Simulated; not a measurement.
Ionisation ladder of lead, from Pb LXVII to Pb LXXXII. Each ion is in the ground configuration listed by NIST, and IE = E(next ion) - E(this ion), with E = 0 for the bare nucleus. Method: scalar-relativistic Kohn-Sham, PBE, spin-unpolarised, spherical densities, point nucleus; computed with a radial shooting solver on a logarithmic mesh with Libxc functionals.

species     configuration  E (hartree)  IE, Delta-SCF (eV)  -e(HOMO) (eV)  HOMO  <r> HOMO (bohr)  IE, NIST (eV)    kind  error (eV)
Pb LXVII     [Ne] 3s2 3p4  -15762.2384              7821.0         7753.5    3p            0.162           7650  theory      +171.0
Pb LXVIII    [Ne] 3s2 3p3  -15474.8217              7964.9         7897.1    3p            0.161           7790  theory      +174.9
Pb LXIX      [Ne] 3s2 3p2  -15182.1154              8108.9         8040.8    3p            0.160           8520  theory      -411.1
Pb LXX       [Ne] 3s2 3p1  -14884.1182              8252.6         8184.5    3p            0.160           8680  theory      -427.4
Pb LXXI          [Ne] 3s2  -14580.8403              9037.6         8970.4    3s            0.161           9000  theory       +37.6
Pb LXXII         [Ne] 3s1  -14248.7159              9178.4         9110.4    3s            0.160           9150  theory       +28.4
Pb LXXIII            [Ne]  -13911.4162               20245          20060    2p           0.0603          19590  theory      +654.8
Pb LXXIV     [He] 2s2 2p5  -13167.4327               20637          20450    2p           0.0599          19970  theory      +666.9
Pb LXXV      [He] 2s2 2p4  -12409.0401               21031          20843    2p           0.0596          20380  theory      +650.7
Pb LXXVI     [He] 2s2 2p3  -11636.1750               21426          21237    2p           0.0593          20750  theory      +675.8
Pb LXXVII    [He] 2s2 2p2  -10848.7914               21821          21631    2p           0.0590          23460  theory     -1638.6
Pb LXXVIII   [He] 2s2 2p1  -10046.8699               22216          22026    2p           0.0587          23940  theory     -1723.6
Pb LXXIX         [He] 2s2   -9230.4311               24652          24485    2s           0.0650          24550  theory      +102.3
Pb LXXX          [He] 2s1   -8324.4742               24992          24828    2s           0.0648        24938.2  theory       +53.4
Pb LXXXI             [He]   -7406.0490              100085          99357    1s           0.0160        99491.8  theory      +593.1
Pb LXXXII             1s1   -3727.9957              101444         100802    1s           0.0159       101336.7  theory      +107.2

Reference values: NIST Atomic Spectra Database (exp. = measured, semi-emp. = semi-empirical, theory = theoretical value adopted there). The ionisation energy per charge of the ion left behind rises most, in proportion, at Pb LXXXI ([He]), from 312.40 to 1235.6 eV. Spin polarisation and multiplet splitting are left out, so open shells lie too high by an amount that depends on their filling. Spin-orbit splitting is averaged out at the scalar-relativistic level. Nuclear size, the Breit interaction and QED, all absent here, shift the 1s and 2s values of heavy ions.

Beside tabulated values, note that spin-unpolarised runs miss the spin-polarisation part of the exchange energy of open shells, and scalar-relativistic runs lack spin-orbit coupling.

Cost: 16 timed runs behind this needed 0.03 to 0.07 s of wall time each (median 0.05 s), on one thread (processor not recorded).
